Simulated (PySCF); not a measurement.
## Ions at one geometry of [Tl(CN)2]+

PySCF 2.14.0, RKS PBE0, Tl def2-SVP with ECP60, C def2-SVP, N def2-SVP; non-relativistic Hamiltonian with scalar-relativistic core potentials where named; density fitting; no spin-orbit coupling; singlets restricted, open shells unrestricted. The geometry is relaxed for charge +1, singlet, vacuum:

```xyz
5

Tl    0.0000    0.0000    0.6812
C     2.0262    0.0000    0.6826
N     3.1865    0.0000    0.6870
C    -2.0262    0.0000    0.6826
N    -3.1865    0.0000    0.6870
```

Energies count from the relaxed state; an electron taken off or put on is at rest in vacuum. Charges and spins are Mulliken's.

| state | energy (eV) | spin squared | charge on Tl1 (e) | spin on Tl1 (e) | dipole about the centre of mass (D) |
| --- | --- | --- | --- | --- | --- |
| charge +1, singlet, vacuum | 0.00 | 0.00 | 0.79 | 0.00 | 0.01 |
| charge +2, doublet, vacuum | 18.07 | 0.76 | 0.97 | -0.04 | 0.00 |

What does the state charge 0, doublet, vacuum give?

energy (eV) -7.01, spin squared 0.76, charge on Tl1 (e) 0.17, spin on Tl1 (e) 0.82, dipole about the centre of mass (D) 0.01.

With an electron taken off (doublet) the charges change, summed by element, by Tl +0.18 e, C +0.43 e, N +0.39 e. The vertical ionisation energy is 18.07 eV, against −ε(HOMO) = 15.91 eV of the relaxed state. The level lies 2.2 eV too high, as is usual for semilocal functionals and global hybrids, which keep a self-interaction error.

With an electron put on (doublet) the charges change, summed by element, by Tl -0.62 e, C -0.06 e, N -0.32 e. The vertical electron affinity is 7.01 eV, against −ε(LUMO) = 8.89 eV of the relaxed state.

Open shells may have lower solutions than those found.

Run times: 4 timed runs behind this (inputs of 5 atoms) needed 1.4 to 21 s of wall time each, on 2 threads of Arm Neoverse V2. The hosts were shared, so the times are rough.
